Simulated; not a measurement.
Reactions of `C[Se][Hf]([Cl])([Cl])[Cl]`.

Isolated molecules relaxed with PBE0-D4/def2-TZVP; ΔE leaves out vibrations. CCSD(T)/CBS adds triple-zeta CCSD(T) − MP2 to the extrapolated MP2 energy (def2 sets, frozen cores). This one scheme is used for every species. DFT in def2-TZVPP. Elements past krypton have def2 core potentials. For Ga, Hf, Mo, Se outer-core shells are correlated without core-valence functions, which leaves a few kJ/mol of doubt a bond. Scalar relativity is left out up to krypton. One conformer a species, not always the lowest. Close contacts that the SMILES don't draw, and that count in the energies: H···Hf 2.67 Å in `CC[Se][Hf]([Cl])([Cl])[Cl]`.

```tsv
reaction	B2PLYP (kJ/mol)	CCSD(T)/CBS(def2) (kJ/mol)
`C[Se][Hf]([Cl])([Cl])[Cl]` + `[NH]=[Mo](=[NH])([NH2])[OH]` → `C[O][Mo](=[NH])(=[NH])[NH2]` + `[Cl][Hf]([Cl])([Cl])[SeH]`	38	45
`C[Se][Hf]([Cl])([Cl])[Cl]` + `COCC#N` → `C[Se]CC#N` + `C[O][Hf]([Cl])([Cl])[Cl]`	-107	-99
`C[Se][Hf]([Cl])([Cl])[Cl]` + `CC` → `CC[Se][Hf]([Cl])([Cl])[Cl]` + CH₄	-13	-17
`C[Se][Hf]([Cl])([Cl])[Cl]` + H₂ → `[Cl][Hf]([Cl])([Cl])[SeH]` + CH₄	-81	-73
`C[Se][Hf]([Cl])([Cl])[Cl]` + `CO[SiH2]N` → `CO[SiH2][Se]C` + `[NH2][Hf]([Cl])([Cl])[Cl]`	23	23
`C[Se][Hf]([Cl])([Cl])[Cl]` + `C[O][Ga]([F])[F]` → `C[Se][Ga]([F])[F]` + `C[O][Hf]([Cl])([Cl])[Cl]`	-124	-116
```

Largest T1 diagnostic: 0.022, for `[NH]=[Mo](=[NH])([NH2])[OH]`.

Wall times of runs on species here: PBE0-D4/def2-TZVP vibrational analysis (10 runs), 0.15 s to 5.5 min each. They ran on 2 to 4 threads of various AMD EPYC and Arm Neoverse processors (where recorded), plus one NVIDIA H100 GPU for one of the runs. Some shared hosts and GPUs; development build.
